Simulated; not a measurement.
Consider the formal exchange of groups at a Ge–C bond: `F[CH]([GeH3])CCl` + `C[NH][GeH3]` → `[GeH3][NH][GeH3]` + `CC(F)CCl`.

Program: an electronic-structure code. Geometries: PBE0-D4/def2-TZVP. ΔE: electronic, gas phase. CCSD(T)/CBS is the MP2 limit (def2-TZVPP, def2-QZVPP) plus CCSD(T) − MP2 in def2-TZVPP, frozen cores. Functionals use def2-TZVPP. B3LYP here is the variant with VWN-RPA as its local correlation; programs differ in this. For Ge outer-core shells are correlated without core-valence functions, which leaves a few kJ/mol of doubt a bond. Scalar relativity is left out up to krypton. Each species was taken in one conformer, which may not be the lowest.

`F[CH]([GeH3])CCl`:

Z-matrix (Å, degrees):
```
C
Ge 1 1.991
C 1 1.499 2 111.8
F 1 1.387 2 108.1 3 -121.2
H 1 1.095 2 109.2 3 122.2
H 2 1.536 1 109.0 3 54.8
H 2 1.538 1 108.9 3 -65.0
H 2 1.532 1 108.3 3 175.1
Cl 3 1.786 1 112.5 2 173.6
H 3 1.091 1 110.2 2 54.5
H 3 1.090 1 111.0 2 -66.8
```

`C[NH][GeH3]`:

```xyz
10

C     0.016    0.428   -1.336
N     0.744    0.019   -0.151
Ge   -0.224   -0.543    1.308
H     0.707    0.584   -2.170
H    -0.580    1.345   -1.217
H    -0.669   -0.370   -1.637
H     1.465    0.684    0.092
H     0.780   -0.847    2.429
H    -0.989   -1.806    0.880
H    -1.251    0.507    1.802
```

`[GeH3][NH][GeH3]`:

Z-matrix (Å, degrees):
```
Ge
N 1 1.837
H 1 1.538 2 108.1
H 1 1.546 2 113.1 3 120.6
H 1 1.536 2 106.5 3 -119.6
Ge 2 1.837 1 123.9 3 164.1
H 2 1.010 1 113.9 3 -49.7
H 6 1.538 2 108.1 1 -164.1
H 6 1.546 2 113.1 1 75.3
H 6 1.536 2 106.5 1 -44.5
```

`CC(F)CCl`:

Cartesian coordinates in Å:
```
C 0.551 -0.737 -0.919
C -0.546 0.046 -0.252
F -1.628 -0.799 -0.018
C -0.175 0.622 1.100
Cl 1.039 1.907 0.930
H 0.196 -1.150 -1.864
H 0.874 -1.559 -0.276
H 1.407 -0.092 -1.120
H -0.905 0.851 -0.902
H -1.053 1.059 1.573
H 0.242 -0.148 1.749
```

(1) Is it downhill or uphill in electronic energy at CCSD(T)/CBS, and by how much? (An estimate is asked.)

(2) What do these levels give: PBE-D4, B3LYP-D4, ωB97X-V, B2PLYP, PBE, B3LYP, HF/def2-TZVPP, SCS-MP2/def2-TZVPP, CCSD(T)/def2-TZVPP, SCS-MP2/def2-QZVPP, HF/CBS(def2), CCSD/CBS(def2)? (Best estimate.)

Largest T1 diagnostic among the species: 0.011.

Results:

(1) Computed: Downhill: ΔE = -98.4 kJ/mol.

(2) The program gave: PBE-D4 -83.8, B3LYP-D4 -91.1, ωB97X-V -96.7, B2PLYP -97.2, PBE -83.3, B3LYP -90.5, HF/def2-TZVPP -110.6, SCS-MP2/def2-TZVPP -104.1, CCSD(T)/def2-TZVPP -100.4, SCS-MP2/def2-QZVPP -103.3, HF/CBS(def2) -110.8, CCSD/CBS(def2) -99.5 kJ/mol.

From PBE to PBE0 (25 % exact exchange), in def2-TZVPP and without D4, ΔE moves by −8.0 kJ/mol. In def2-TZVPP, CCSD(T) changes the Hartree–Fock value by +10.1 kJ/mol (the triples alone add +1.0 kJ/mol) and MP2 changes it by +6.2 kJ/mol.

Wall times of runs on species here (10 to 11 atoms): PBE-D4/def2-TZVPP single point (4 runs), 1.8 to 4.5 s each on 2 to 4 threads; PBE0-D4/def2-TZVPP single point (4 runs), 2.3 to 6.5 s each on 2 to 4 threads; wB97X-V/def2-TZVPP single point (4 runs), 5.5 to 14 s each on 2 to 4 threads; PBE0-D4/def2-TZVP relaxation (4 runs), 15 to 31 s each on 2 to 4 threads, plus one NVIDIA H100 GPU for one of the runs; PBE0-D4/def2-TZVP vibrational analysis (2 runs), 94 s to 2.8 min each on 2 to 4 threads; CCSD(T)/def2-TZVPP single point (4 runs), 7 s to 2.7 min each on 2 to 4 threads, plus one NVIDIA H100 GPU for one of the runs. They ran on AMD EPYC 7R13 or Arm Neoverse V2 (where recorded). Some hosts and some GPUs were shared, and the program was a development build.
